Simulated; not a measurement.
Relaxation of [ZrF4]+ (intended: bonds Zr1–F2, Zr1–F3, Zr1–F4, Zr1–F5; positions of Zr1 and F2 exchanged). Method: PBE0/def2-TZVP with def2 ECPs, unrestricted as run.

Input:
```yaml
crystal:
  periodic: [false, false, false]
  atoms:
    - { symbol: Zr, position_ang: [1.1997, 0.8658, -1.1027] }
    - { symbol: F, position_ang: [0.0, 0.0, 0.0] }
    - { symbol: F, position_ang: [0.9106, -1.1602, 1.1089] }
    - { symbol: F, position_ang: [-1.2049, -0.9485, -1.0264] }
    - { symbol: F, position_ang: [-0.9053, 1.2428, 1.0201] }
basis:
  gaussian: { orbitals: def2-TZVP }
hamiltonian:
  xc: pbe0
total_charge: 1
magnetization:
  spin_polarized: true
  initial_magnetization: 1
relax:
  f_tol: 0.004
  max_steps: 150
  escape_saddle: false
```

Output:

```
[...]
the calculation of the forces begins
reference -12133.21569734 eV, -445.8874526881 hartree; 24, 23 occupied and 140, 141 virtual orbitals, 1023 factors
relax step   7: F+E_penalty+E_count = -12133.21564706 eV  Δ(F+E_penalty+E_count) = -3.114e0 eV  max|allowed force component| = 5.524e0 eV/Å  Δτ_max = 0.1948 Å  (83 SCF iters, accepted)
these checks for a lower state are left out or cut short: starts, cluster_reference, orbital_swaps, neighbouring_geometries, increment
integrals: 0.07 GiB planned
1023 factors; their error is unknown
mean field: 0.87 GiB planned
mean field evaluation 480: about -12135.8889 eV, gradient 7.0e-4 eV
mean field -12135.88885631 eV, -445.9856894685 hartree, gradient 3.1e-5 eV, S^2 0.754779; 0 other end points of the search recorded, 0 dependent functions left out
the calculation of the forces begins
reference -12135.88890304 eV, -445.9856911858 hartree; 24, 23 occupied and 140, 141 virtual orbitals, 1023 factors
relax step   8: F+E_penalty+E_count = -12135.88885631 eV  Δ(F+E_penalty+E_count) = -2.673e0 eV  max|allowed force component| = 1.621e0 eV/Å  Δτ_max = 0.1944 Å  (64 SCF iters, accepted)
these checks for a lower state are left out or cut short: starts, cluster_reference, orbital_swaps, neighbouring_geometries, increment
integrals: 0.07 GiB planned
1023 factors; their error is unknown
mean field: 0.87 GiB planned
mean field -12136.84192642 eV, -446.0207141491 hartree, gradient 2.6e-5 eV, S^2 0.755807; 0 other end points of the search recorded, 0 dependent functions left out
the calculation of the forces begins
reference -12136.84197300 eV, -446.0207158608 hartree; 24, 23 occupied and 140, 141 virtual orbitals, 1023 factors
relax step   9: F+E_penalty+E_count = -12136.84192642 eV  Δ(F+E_penalty+E_count) = -9.531e-1 eV  max|allowed force component| = 9.504e-1 eV/Å  Δτ_max = 0.1961 Å  (69 SCF iters, accepted)
these checks for a lower state are left out or cut short: starts, cluster_reference, orbital_swaps, neighbouring_geometries, increment
integrals: 0.07 GiB planned
1023 factors; their error is unknown
mean field: 0.87 GiB planned
mean field -12137.45465795 eV, -446.0432316173 hartree, gradient 2.6e-5 eV, S^2 0.760804; 0 other end points of the search recorded, 0 dependent functions left out
the calculation of the forces begins
reference -12137.45470541 eV, -446.0432333614 hartree; 24, 23 occupied and 140, 141 virtual orbitals, 1023 factors
relax step  10: F+E_penalty+E_count = -12137.45465795 eV  Δ(F+E_penalty+E_count) = -6.127e-1 eV  max|allowed force component| = 1.135e0 eV/Å  Δτ_max = 0.1973 Å  (52 SCF iters, accepted)
these checks for a lower state are left out or cut short: starts, cluster_reference, orbital_swaps, neighbouring_geometries, increment
integrals: 0.07 GiB planned
1023 factors; their error is unknown
mean field: 0.87 GiB planned
mean field -12137.63014716 eV, -446.0496807271 hartree, gradient 1.5e-5 eV, S^2 0.762024; 0 other end points of the search recorded, 0 dependent functions left out
the calculation of the forces begins
reference -12137.63019254 eV, -446.0496823945 hartree; 24, 23 occupied and 140, 141 virtual orbitals, 1023 factors
relax step  11: F+E_penalty+E_count = -12137.63014716 eV  Δ(F+E_penalty+E_count) = -1.755e-1 eV  max|allowed force component| = 7.476e-1 eV/Å  Δτ_max = 0.1901 Å  (50 SCF iters, accepted)
these checks for a lower state are left out or cut short: starts, cluster_reference, orbital_swaps, neighbouring_geometries, increment
integrals: 0.07 GiB planned
1023 factors; their error is unknown
mean field: 0.86 GiB planned
mean field evaluation 512: about -12137.5892 eV, gradient 2.6e-2 eV
mean field -12137.66316095 eV, -446.0508939613 hartree, gradient 2.2e-5 eV, S^2 0.761565; 0 other end points of the search recorded, 0 dependent functions left out
the calculation of the forces begins
reference -12137.66320751 eV, -446.0508956723 hartree; 24, 23 occupied and 140, 141 virtual orbitals, 1023 factors
relax step  12: F+E_penalty+E_count = -12137.66316095 eV  Δ(F+E_penalty+E_count) = -3.301e-2 eV  max|allowed force component| = 1.843e0 eV/Å  Δτ_max = 0.1490 Å  (49 SCF iters, accepted)
these checks for a lower state are left out or cut short: starts, cluster_reference, orbital_swaps, neighbouring_geometries, increment
integrals: 0.07 GiB planned
1023 factors; their error is unknown
mean field: 0.86 GiB planned
mean field -12137.74978905 eV, -446.0540774853 hartree, gradient 1.8e-5 eV, S^2 0.761861; 0 other end points of the search recorded, 0 dependent functions left out
the calculation of the forces begins
reference -12137.74983607 eV, -446.0540792131 hartree; 24, 23 occupied and 140, 141 virtual orbitals, 1023 factors
relax step  13: F+E_penalty+E_count = -12137.74978905 eV  Δ(F+E_penalty+E_count) = -8.663e-2 eV  max|allowed force component| = 3.582e-1 eV/Å  Δτ_max = 0.0361 Å  (45 SCF iters, accepted)
these checks for a lower state are left out or cut short: starts, cluster_reference, orbital_swaps, neighbouring_geometries, increment
integrals: 0.07 GiB planned
1023 factors; their error is unknown
mean field: 0.86 GiB planned
mean field -12137.79099515 eV, -446.0555917814 hartree, gradient 1.0e-5 eV, S^2 0.762432; 0 other end points of the search recorded, 0 dependent functions left out
the calculation of the forces begins
reference -12137.79104216 eV, -446.0555935092 hartree; 24, 23 occupied and 140, 141 virtual orbitals, 1023 factors
relax step  14: F+E_penalty+E_count = -12137.79099515 eV  Δ(F+E_penalty+E_count) = -4.121e-2 eV  max|allowed force component| = 7.503e-2 eV/Å  Δτ_max = 0.1673 Å  (48 SCF iters, accepted)
these checks for a lower state are left out or cut short: starts, cluster_reference, orbital_swaps, neighbouring_geometries, increment
integrals: 0.07 GiB planned
1023 factors; their error is unknown
mean field: 0.86 GiB planned
mean field -12137.79777483 eV, -446.0558409300 hartree, gradient 1.4e-5 eV, S^2 0.762095; 0 other end points of the search recorded, 0 dependent functions left out
the calculation of the forces begins
reference -12137.79782188 eV, -446.0558426592 hartree; 24, 23 occupied and 140, 141 virtual orbitals, 1023 factors
relax step  15: F+E_penalty+E_count = -12137.79777483 eV  Δ(F+E_penalty+E_count) = -6.780e-3 eV  max|allowed force component| = 2.942e-2 eV/Å  Δτ_max = 0.0689 Å  (49 SCF iters, accepted)
these checks for a lower state are left out or cut short: starts, cluster_reference, orbital_swaps, neighbouring_geometries, increment
integrals: 0.07 GiB planned
1023 factors; their error is unknown
mean field: 0.86 GiB planned
mean field evaluation 544: about -12137.7980 eV, gradient 2.7e-5 eV
mean field -12137.79802985 eV, -446.0558503019 hartree, gradient 1.7e-5 eV, S^2 0.762189; 0 other end points of the search recorded, 0 dependent functions left out
the calculation of the forces begins
reference -12137.79807688 eV, -446.0558520304 hartree; 24, 23 occupied and 140, 141 virtual orbitals, 1023 factors
relax step  16: F+E_penalty+E_count = -12137.79802985 eV  Δ(F+E_penalty+E_count) = -2.550e-4 eV  max|allowed force component| = 4.564e-3 eV/Å  Δτ_max = 0.0109 Å  (42 SCF iters, accepted)
these checks for a lower state are left out or cut short: starts, cluster_reference, orbital_swaps, neighbouring_geometries, increment
integrals: 0.07 GiB planned
1023 factors; their error is unknown
mean field: 0.86 GiB planned
mean field -12137.79803437 eV, -446.0558504679 hartree, gradient 2.3e-5 eV, S^2 0.762178; 0 other end points of the search recorded, 0 dependent functions left out
the calculation of the forces begins
reference -12137.79808140 eV, -446.0558521962 hartree; 24, 23 occupied and 140, 141 virtual orbitals, 1023 factors
relax step  17: F+E_penalty+E_count = -12137.79803437 eV  Δ(F+E_penalty+E_count) = -4.516e-6 eV  max|allowed force component| = 8.973e-4 eV/Å  Δτ_max = 0.0014 Å  (37 SCF iters, accepted)
integrals: 0.07 GiB planned
1023 factors; their error is unknown
mean field: 0.86 GiB planned
mean field evaluation 576: about -12137.6623 eV, gradient 2.6e0 eV
mean field -12137.79803437 eV, -446.0558504679 hartree, gradient 2.3e-5 eV, S^2 0.762178; 3 other end points of the search recorded, 0 dependent functions left out
the calculation of the forces begins
reference -12137.79808140 eV, -446.0558521962 hartree; 24, 23 occupied and 140, 141 virtual orbitals, 1023 factors
Total energy: -12137.79808140 eV, -446.0558521962 hartree
Atom 0 at    -0.101907     0.200185    -0.199524 Å, force    -0.000497     0.000897    -0.000839 eV/Å
Atom 1 at    -0.440856    -1.128738     1.272817 Å, force    -0.000269    -0.000444     0.000602 eV/Å
Atom 2 at     1.427297    -0.798096     0.646038 Å, force     0.000488    -0.000244    -0.000028 eV/Å
Atom 3 at    -0.595641    -0.260016    -1.908861 Å, force     0.000237    -0.000043     0.000247 eV/Å
Atom 4 at    -0.288792     1.986565     0.189430 Å, force     0.000041    -0.000166     0.000018 eV/Å
Dipole moment:    -0.010730     0.023827    -0.024003 e Å
```

Vibrations at the relaxed geometry, end of the output:

```
integrals: 0.07 GiB planned
1023 factors; their error is unknown
mean field: 0.86 GiB planned
mean field -12137.79803917 eV, -446.0558506445 hartree, gradient 2.2e-6 eV, S^2 0.762174; 0 other end points of the search recorded, 0 dependent functions left out
the calculation of the forces begins
reference -12137.79808619 eV, -446.0558523723 hartree; 24, 23 occupied and 140, 141 virtual orbitals, 1023 factors
Total energy: -12137.79809488 eV, -446.0558526917 hartree
Atom 0 at    -0.101907     0.200185    -0.199524 Å, force    -0.001071     0.001974    -0.001903 eV/Å
Atom 1 at    -0.440856    -1.128738     1.272817 Å, force    -0.000193    -0.000731     0.000894 eV/Å
Atom 2 at     1.427297    -0.798096     0.646038 Å, force     0.000420    -0.000254    -0.000007 eV/Å
Atom 3 at    -0.595641    -0.260016    -1.908861 Å, force     0.000528    -0.000377     0.000674 eV/Å
Atom 4 at    -0.288792     1.986565     0.189430 Å, force     0.000316    -0.000611     0.000341 eV/Å
Dipole moment:    -0.010742     0.023825    -0.023999 e Å
Vibrations: 64.27 120.62 133.06 174.52 321.99 331.61 595.58 763.29 775.55 cm⁻¹, zero-point energy 0.203364 eV
```

Outcome: the intended bonds are there; minimum. Spin–orbit coupling is left out, which matters for heavy atoms. The multiplicity was held at 2; other spin states were not compared, and one may lie lower. <S²> = 0.76. Bonds are judged by distance (1.2 times the sum of covalent radii, 1.32 for bridging hydrogen, 1.5 where pieces are held stiffly; atoms across a flat four-ring of two O, N, S or halogen bridges, and doubly bridged s-block atoms, are not joined).
